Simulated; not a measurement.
The numbers below are computed, except where a source is named.
Ionisation ladder of silicon, from Si to Si5+. Each ion is in the ground configuration listed by NIST, and IE = E(next ion) - E(this ion). Code: a radial shooting solver on a logarithmic mesh with Libxc functionals. Model: non-relativistic Kohn-Sham, r2SCAN, spin-polarised, spherical densities, point nucleus; open shells are filled with parallel spins first; meta-GGA in the generalised Kohn-Sham scheme.

| species | configuration | E (hartree) | IE, Delta-SCF (eV) | -e(HOMO) (eV) | HOMO | <r> HOMO (bohr) | IE, NIST (eV) | kind | error (eV) |
|---|---|---|---|---|---|---|---|---|---|
| Si | [Ne] 3s2 3p2 | -289.34344 | 8.423 | 4.846 | 3p up | 2.72 | 8.152 | exp. | +0.272 |
| Si+ | [Ne] 3s2 3p1 | -289.03389 | 16.194 | 12.184 | 3p up | 2.44 | 16.346 | exp. | -0.152 |
| Si2+ | [Ne] 3s2 | -288.43877 | 32.867 | 28.659 | 3s | 1.97 | 33.493 | exp. | -0.626 |
| Si3+ | [Ne] 3s1 | -287.23092 | 45.010 | 40.571 | 3s up | 1.85 | 45.142 | exp. | -0.132 |
| Si4+ | [Ne] | -285.57684 | 168.62 | 150.43 | 2p | 0.531 | 166.77 | exp. | +1.9 |
| Si5+ | [He] 2s2 2p5 | -279.38001 | 206.13 | 187.14 | 2p down | 0.510 | 205.28 | semi-emp. | +0.8 |

Reference values: NIST Atomic Spectra Database (exp. = measured, semi-emp. = semi-empirical, theory = theoretical value adopted there). The ionisation energy per charge of the ion left behind rises most, in proportion, at Si4+ ([Ne]), from 11.252 to 33.725 eV. Against the entries that are not theoretical the mean signed error is +0.3 % and the largest +3.3 %. Open shells are spherical and high-spin; term and fine-structure splittings are not resolved.

Timing: 7 timed runs behind this needed 0.05 to 2.9 s of wall time each (median 0.07 s), on one thread (processor not recorded).
